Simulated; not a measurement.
The numbers below are computed, except where a source is named.
Trend from Ac4+ to Lr4+: ionisation energy by Delta-SCF between NIST ground configurations, and size. Level of theory: Dirac Kohn-Sham, PBE, spin-unpolarised, spherical densities, finite nucleus; open shells are shared between the two j in proportion to 2j + 1; Fermi nuclear charge, rms radius of each element as measured or else 0.836 A^(1/3) + 0.57 fm (a radial shooting solver on a logarithmic mesh with Libxc functionals).

| species | configuration | IE (eV) | NIST (eV) | kind | outermost | <r> outermost (bohr) | r at 0.001 e/bohr^3 (bohr) |
|---|---|---|---|---|---|---|---|
| Ac4+ | [Hg] 6p5 | 58.801 | 55 | theory | 6p3/2 | 1.93 | 3.54 |
| Th4+ | [Rn] | 61.583 | 58 | theory | 6p3/2 | 1.86 | 3.50 |
| Pa4+ | [Rn] 5f1 | 45.143 | 44.3 | theory | 6p3/2 | 1.82 | 3.47 |
| U4+ | [Rn] 5f2 | 47.102 | 46 | theory | 6p3/2 | 1.78 | 3.44 |
| Np4+ | [Rn] 5f3 | 48.956 | 48 | theory | 6p3/2 | 1.75 | 3.41 |
| Pu4+ | [Rn] 5f4 | 50.725 | 49 | theory | 6p3/2 | 1.72 | 3.37 |
| Am4+ | [Rn] 5f5 | 52.416 | 50 | theory | 6p3/2 | 1.69 | 3.33 |
| Cm4+ | [Rn] 5f6 | 54.038 | 51 | theory | 6p3/2 | 1.66 | 3.30 |
| Bk4+ | [Rn] 5f7 | 55.600 | 56 | theory | 6p3/2 | 1.64 | 3.27 |
| Cf4+ | [Rn] 5f8 | 57.105 | 52 | theory | 6p3/2 | 1.61 | 3.24 |
| Es4+ | [Rn] 5f9 | 58.559 | 54 | theory | 6p3/2 | 1.59 | 3.20 |
| Fm4+ | [Rn] 5f10 | 59.964 | 55 | theory | 6p3/2 | 1.57 | 3.18 |
| Md4+ | [Rn] 5f11 | 61.323 | 54 | theory | 6p3/2 | 1.55 | 3.15 |
| No4+ | [Rn] 5f12 | 62.640 | 60 | theory | 6p3/2 | 1.53 | 3.12 |
| Lr4+ | [Rn] 5f13 | 63.915 | 56 | theory | 6p3/2 | 1.51 | 3.09 |

Reference values: NIST Atomic Spectra Database (exp. = measured, semi-emp. = semi-empirical, theory = theoretical value adopted there). Spin polarisation and multiplet splitting are left out, so open shells lie too high by an amount that depends on their filling. Sharing an open shell by 2j + 1 raises it above the true ground level by a part of the spin-orbit splitting, which enters the differences from NIST.

Beside tabulated values, note that spin-unpolarised runs miss the spin-polarisation part of the exchange energy of open shells.

Cost: 30 timed runs behind this took 0.19 to 0.25 s of wall time each (median 0.23 s), on one thread (processor not recorded).
